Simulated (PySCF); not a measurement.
Precursor series Zn Cl-N(CH3)2. Isolated molecules, 0 K electronic values unless said otherwise. One relaxed conformer stands for each flexible species; it need not be the lowest.

Computed with B3LYP-D3(BJ)/def2-TZVP // TPSS-D3(BJ)/def2-SVP run with PySCF 2.14.0. B3LYP has the VWN-RPA correlation part, as in Gaussian. 

```json
[
 {"species": "0 of 2 Cl replaced by N(CH3)2 ([Zn(Cl)2])", "charge on the central atom (meta-Löwdin) (e)": "1.23", "coordination number": "2"},
 {"species": "1 of 2 Cl replaced by N(CH3)2", "charge on the central atom (meta-Löwdin) (e)": "1.16", "coordination number": "2"},
 {"species": "2 of 2 Cl replaced by N(CH3)2 ([Zn(N(CH3)2)2])", "charge on the central atom (meta-Löwdin) (e)": "1.12", "coordination number": "2"}
]
```
